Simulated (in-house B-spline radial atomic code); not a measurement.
Inner levels of mendelevium as electrons are removed. A shift is the extra binding of the orbital against the neutral atom ([Rn] 5f13 7s2). The density at the nucleus is averaged over the nuclear charge. Computed with an all-electron radial atomic-structure program (B-spline basis): Dirac-Hartree-Fock, average of the configuration, finite nuclei.

```json
{"ion": "Md56+", "configuration": "[Kr] 4d9", "shift of 2p1/2 (eV)": "2971.65", "shift of 3d3/2 (eV)": "2910.69", "shift of 3p1/2 (eV)": "2917.83", "radius of 2p1/2 (bohr)": "0.038826", "radius of 3d3/2 (bohr)": "0.11806", "radius of 3p1/2 (bohr)": "0.11791", "Σ<r²> (bohr²)": "1.8052", "change of density at nucleus (bohr⁻³)": "-14168.8"}
{"ion": "Md57+", "configuration": "[Kr] 4d8", "shift of 2p1/2 (eV)": "3086.52", "shift of 3d3/2 (eV)": "3014.34", "shift of 3p1/2 (eV)": "3021.85", "radius of 2p1/2 (bohr)": "0.038821", "radius of 3d3/2 (bohr)": "0.11793", "radius of 3p1/2 (bohr)": "0.11782", "Σ<r²> (bohr²)": "1.7051", "change of density at nucleus (bohr⁻³)": "-12011.6"}
{"ion": "Md58+", "configuration": "[Kr] 4d7", "shift of 2p1/2 (eV)": "3202.57", "shift of 3d3/2 (eV)": "3118.91", "shift of 3p1/2 (eV)": "3126.79", "radius of 2p1/2 (bohr)": "0.038817", "radius of 3d3/2 (bohr)": "0.1178", "radius of 3p1/2 (bohr)": "0.11773", "Σ<r²> (bohr²)": "1.6068", "change of density at nucleus (bohr⁻³)": "-9818.9"}
{"ion": "Md59+", "configuration": "[Kr] 4d6", "shift of 2p1/2 (eV)": "3319.81", "shift of 3d3/2 (eV)": "3224.4", "shift of 3p1/2 (eV)": "3232.65", "radius of 2p1/2 (bohr)": "0.038812", "radius of 3d3/2 (bohr)": "0.11766", "radius of 3p1/2 (bohr)": "0.11764", "Σ<r²> (bohr²)": "1.5104", "change of density at nucleus (bohr⁻³)": "-7590.6"}
{"ion": "Md60+", "configuration": "[Kr] 4d5", "shift of 2p1/2 (eV)": "3438.23", "shift of 3d3/2 (eV)": "3330.81", "shift of 3p1/2 (eV)": "3339.43", "radius of 2p1/2 (bohr)": "0.038807", "radius of 3d3/2 (bohr)": "0.11753", "radius of 3p1/2 (bohr)": "0.11754", "Σ<r²> (bohr²)": "1.4158", "change of density at nucleus (bohr⁻³)": "-5326.5"}
{"ion": "Md61+", "configuration": "[Kr] 4d4", "shift of 2p1/2 (eV)": "?", "shift of 3d3/2 (eV)": "?", "shift of 3p1/2 (eV)": "?", "radius of 2p1/2 (bohr)": "?", "radius of 3d3/2 (bohr)": "?", "radius of 3p1/2 (bohr)": "?", "Σ<r²> (bohr²)": "?", "change of density at nucleus (bohr⁻³)": "?"}
{"ion": "Md62+", "configuration": "[Kr] 4d3", "shift of 2p1/2 (eV)": "?", "shift of 3d3/2 (eV)": "?", "shift of 3p1/2 (eV)": "?", "radius of 2p1/2 (bohr)": "?", "radius of 3d3/2 (bohr)": "?", "radius of 3p1/2 (bohr)": "?", "Σ<r²> (bohr²)": "?", "change of density at nucleus (bohr⁻³)": "?"}
{"ion": "Md63+", "configuration": "[Kr] 4d2", "shift of 2p1/2 (eV)": "3800.58", "shift of 3d3/2 (eV)": "3655.55", "shift of 3p1/2 (eV)": "3665.24", "radius of 2p1/2 (bohr)": "0.038792", "radius of 3d3/2 (bohr)": "0.1171", "radius of 3p1/2 (bohr)": "0.11725", "Σ<r²> (bohr²)": "1.1422", "change of density at nucleus (bohr⁻³)": "1679.7"}
{"ion": "Md64+", "configuration": "[Kr] 4d1", "shift of 2p1/2 (eV)": "3923.72", "shift of 3d3/2 (eV)": "3765.63", "shift of 3p1/2 (eV)": "3775.67", "radius of 2p1/2 (bohr)": "0.038786", "radius of 3d3/2 (bohr)": "0.11696", "radius of 3p1/2 (bohr)": "0.11714", "Σ<r²> (bohr²)": "1.0544", "change of density at nucleus (bohr⁻³)": "4086.6"}
{"ion": "Md65+", "configuration": "[Ar] 3d10 4s2 4p6", "shift of 2p1/2 (eV)": "4048.05", "shift of 3d3/2 (eV)": "3876.62", "shift of 3p1/2 (eV)": "3887", "radius of 2p1/2 (bohr)": "0.038781", "radius of 3d3/2 (bohr)": "0.11681", "radius of 3p1/2 (bohr)": "0.11704", "Σ<r²> (bohr²)": "0.96811", "change of density at nucleus (bohr⁻³)": "6529.4"}
{"ion": "Md66+", "configuration": "[Ar] 3d10 4s2 4p5", "shift of 2p1/2 (eV)": "?", "shift of 3d3/2 (eV)": "?", "shift of 3p1/2 (eV)": "?", "radius of 2p1/2 (bohr)": "?", "radius of 3d3/2 (bohr)": "?", "radius of 3p1/2 (bohr)": "?", "Σ<r²> (bohr²)": "?", "change of density at nucleus (bohr⁻³)": "?"}
{"ion": "Md67+", "configuration": "[Ar] 3d10 4s2 4p4", "shift of 2p1/2 (eV)": "4303.64", "shift of 3d3/2 (eV)": "4100.14", "shift of 3p1/2 (eV)": "4108.34", "radius of 2p1/2 (bohr)": "0.038766", "radius of 3d3/2 (bohr)": "0.11651", "radius of 3p1/2 (bohr)": "0.11695", "Σ<r²> (bohr²)": "0.80031", "change of density at nucleus (bohr⁻³)": "4959.2"}
{"ion": "Md68+", "configuration": "[Ar] 3d10 4s2 4p3", "shift of 2p1/2 (eV)": "4432.91", "shift of 3d3/2 (eV)": "4212.99", "shift of 3p1/2 (eV)": "4220.08", "radius of 2p1/2 (bohr)": "0.038758", "radius of 3d3/2 (bohr)": "0.11636", "radius of 3p1/2 (bohr)": "0.11686", "Σ<r²> (bohr²)": "0.71819", "change of density at nucleus (bohr⁻³)": "4129.8"}
{"ion": "Md69+", "configuration": "[Ar] 3d10 4s2 4p2", "shift of 2p1/2 (eV)": "4563.18", "shift of 3d3/2 (eV)": "4326.56", "shift of 3p1/2 (eV)": "4332.52", "radius of 2p1/2 (bohr)": "0.03875", "radius of 3d3/2 (bohr)": "0.11621", "radius of 3p1/2 (bohr)": "0.11677", "Σ<r²> (bohr²)": "0.63724", "change of density at nucleus (bohr⁻³)": "3270.1"}
{"ion": "Md70+", "configuration": "[Ar] 3d10 4s2 4p1", "shift of 2p1/2 (eV)": "4694.43", "shift of 3d3/2 (eV)": "4440.85", "shift of 3p1/2 (eV)": "4445.67", "radius of 2p1/2 (bohr)": "0.038742", "radius of 3d3/2 (bohr)": "0.11606", "radius of 3p1/2 (bohr)": "0.11668", "Σ<r²> (bohr²)": "0.55743", "change of density at nucleus (bohr⁻³)": "2379"}
{"ion": "Md71+", "configuration": "[Ar] 3d10 4s2", "shift of 2p1/2 (eV)": "4826.66", "shift of 3d3/2 (eV)": "4555.87", "shift of 3p1/2 (eV)": "4559.52", "radius of 2p1/2 (bohr)": "0.038733", "radius of 3d3/2 (bohr)": "0.1159", "radius of 3p1/2 (bohr)": "0.11658", "Σ<r²> (bohr²)": "0.47875", "change of density at nucleus (bohr⁻³)": "1456.7"}
{"ion": "Md72+", "configuration": "[Ar] 3d10 4s1", "shift of 2p1/2 (eV)": "4963.33", "shift of 3d3/2 (eV)": "4675.21", "shift of 3p1/2 (eV)": "4678.32", "radius of 2p1/2 (bohr)": "0.038723", "radius of 3d3/2 (bohr)": "0.11574", "radius of 3p1/2 (bohr)": "0.11648", "Σ<r²> (bohr²)": "0.40825", "change of density at nucleus (bohr⁻³)": "-69366.7"}
{"ion": "Md73+", "configuration": "[Ar] 3d10", "shift of 2p1/2 (eV)": "5100.92", "shift of 3d3/2 (eV)": "4795.22", "shift of 3p1/2 (eV)": "4797.79", "radius of 2p1/2 (bohr)": "0.038714", "radius of 3d3/2 (bohr)": "0.11558", "radius of 3p1/2 (bohr)": "0.11637", "Σ<r²> (bohr²)": "0.33864", "change of density at nucleus (bohr⁻³)": "-141359"}
```

Task: Fill in the row of Md61+.

Result: shift of 2p1/2 (eV): 3557.83; shift of 3d3/2 (eV): 3438.14; shift of 3p1/2 (eV): 3447.12; radius of 2p1/2 (bohr): 0.038802; radius of 3d3/2 (bohr): 0.11739; radius of 3p1/2 (bohr): 0.11744; Σ<r²> (bohr²): 1.3229; change of density at nucleus (bohr⁻³): -3026.8.

Task: Fill in the row of Md62+.

Result: shift of 2p1/2 (eV): 3678.61; shift of 3d3/2 (eV): 3546.39; shift of 3p1/2 (eV): 3555.72; radius of 2p1/2 (bohr): 0.038797; radius of 3d3/2 (bohr): 0.11725; radius of 3p1/2 (bohr): 0.11735; Σ<r²> (bohr²): 1.2317; change of density at nucleus (bohr⁻³): -691.4.

Task: Fill in the row of Md66+.

Result: shift of 2p1/2 (eV): 4175.35; shift of 3d3/2 (eV): 3988.02; shift of 3p1/2 (eV): 3997.32; radius of 2p1/2 (bohr): 0.038774; radius of 3d3/2 (bohr): 0.11666; radius of 3p1/2 (bohr): 0.11704; Σ<r²> (bohr²): 0.88361; change of density at nucleus (bohr⁻³): 5759.

Time and hardware: 19 timed runs behind this took 0.43 to 2.2 s of wall time each (median 0.62 s), on one thread (processor not recorded).
